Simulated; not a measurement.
Charge is removed step by step from the 5d down level of neutral radon, starting from [Xe] 4f14 5d(up 5, down 5) 6s2 6p6. All-electron calculation, scalar-relativistic Kohn-Sham, BLYP, spin-polarised, spherical densities, finite nucleus; Fermi nuclear charge, rms radius 5.6915 fm. Program: a radial shooting solver on a logarithmic mesh with Libxc functionals.

removed (e)	E - E(0) (eV)	eigenvalue (eV)	E minus straight line (eV)
0	0.000	-46.052	0.000
0.25	11.919	-49.368	-1.288
0.5	24.680	-52.792	-1.735
0.75	38.308	-56.314	-1.313
1	52.829	-59.926	0.000

Removing the whole electron costs 52.829 eV by Delta-SCF, against 46.052 eV from minus the eigenvalue at the starting occupation. Slater's transition state (half an electron removed) gives 52.792 eV. Integrating minus the eigenvalue over the occupation (Janak's theorem) gives 52.858 eV. In this scalar-relativistic scheme the density is built from large components alone, so the theorem holds only approximately. The mean slope of the eigenvalue, de/dn, is 13.9 eV per electron.

Run times: 5 timed runs behind this needed 0.37 to 0.39 s of wall time each (median 0.37 s), on one thread (processor not recorded).
